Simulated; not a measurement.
Reactions of CH₇BFNSi (`BN(C)[SiH2]F`).

Computed with an electronic-structure code on PBE0-D4/def2-TZVP structures; ΔE is electronic, products minus reactants. CCSD(T)/CBS adds triple-zeta CCSD(T) − MP2 to the extrapolated MP2 energy (def2 sets, frozen cores). This one scheme is used for every species. For As, Se outer-core shells are correlated without core-valence functions, which leaves a few kJ/mol of doubt a bond. Scalar relativity is left out up to krypton. One conformer a species, not always the lowest. Close contacts that the SMILES don't draw, and that count in the energies: Se···B 2.27 Å in `BC(N)=[Se]`.

**Question.** Order these by ΔE at CCSD(T)/CBS, lowest first. (Best estimate.)
A. `BN(C)[SiH2]F` + `NC=[Se]` → `BC(N)=[Se]` + `CN[SiH2]F`
B. `BN(C)[SiH2]F` + `C[AsH][SiH3]` → `C[As](C)[SiH3]` + `BN[SiH2]F`
C. `BN(C)[SiH2]F` + `CN[SiH3]` → `CN([SiH3])[SiH2]F` + `BNC`
D. `BN(C)[SiH2]F` + H₂Se → `F[SiH2][SeH]` + `BNC`
E. `BN(C)[SiH2]F` + `C=C[SiH2]O` → `C=C[SiH2]O[SiH2]F` + `BNC`
F. `BN(C)[SiH2]F` + `CC(O)[SeH]` → `B[Se]C(C)O` + `CN[SiH2]F`
G. `BN(C)[SiH2]F` + `CC[SiH2]F` → `B[SiH](F)CC` + `CN[SiH2]F`
H. `BN(C)[SiH2]F` + `BNC` → `BN(B)C` + `CN[SiH2]F`

**Answer.** E (-0.80 eV), B (-0.52 eV), C (-0.28 eV), D (-0.13 eV), F (+0.25 eV), H (+0.41 eV), A (+0.82 eV), G (+1.71 eV).

Largest T1 diagnostic: 0.018, for `BC(N)=[Se]`.

Wall times of runs on species here: PBE0-D4/def2-TZVP vibrational analysis (14 runs), 4.5 s to 4 min each. They ran on 2 to 4 threads of various AMD EPYC, Arm Neoverse and Intel Xeon processors (where recorded), plus one NVIDIA H100 GPU for 2 of the runs. Some shared hosts and GPUs; development build.
